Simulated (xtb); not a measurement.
dilithium (Li₂), singlet, geometry from GFN2-xTB (such geometries of metal compounds can be far from the true shape).

The xtb input:
```
$ xtb mol.xyz --gfn 1 --opt --json

# file mol.xyz
2

Li    -0.00000000    -0.00000000    -1.14955939
Li     0.00000000     0.00000000     1.14955939
```

Q: What HOMO-LUMO gap does xtb with GFN1-xTB give?

A: 1.88 eV

Q: Give the total energy at the end of the optimisation at the level GFN1-xTB.

A: -0.705671 Ha
